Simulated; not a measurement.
Calculated with an electronic-structure code (gas phase, PBE0-D4/def2-TZVP geometries, no zero-point term in ΔE). CCSD(T)/CBS adds triple-zeta CCSD(T) − MP2 to the extrapolated MP2 energy (def2 sets, frozen cores). Elements past krypton have def2 core potentials. For Te outer-core shells are correlated without core-valence functions, which leaves a few kJ/mol of doubt a bond. One conformer a species, not always the lowest.

Consider the redistribution: `S[SiH2][TeH]` + `BN(C)[SiH3]` → `[SiH3][TeH]` + `BN(C)[SiH2]S`.

| species | CCSD(T)/def2-TZVPP energy (Eh) |
| --- | --- |
| `S[SiH2][TeH]` | -956.67675 |
| `BN(C)[SiH3]` | -411.38839 |
| `[SiH3][TeH]` | -558.90529 |
| `BN(C)[SiH2]S` | -809.16029 |

Q: Work out ΔE.

A: ΔE = (-558.90529) + (-809.16029) − (-956.67675) − (-411.38839) = -0.00044 Eh = -1.2 kJ/mol. CCSD(T)/CBS gives +0.9 kJ/mol.

Largest T1 diagnostic among the species: 0.012.

Wall-clock times of runs on species here: CCSD(T)/def2-TZVPP single point (4 runs), 27 s to 11 min each. They ran on 2 to 4 threads of Arm Neoverse V1 (where recorded). Some shared hosts; development build.
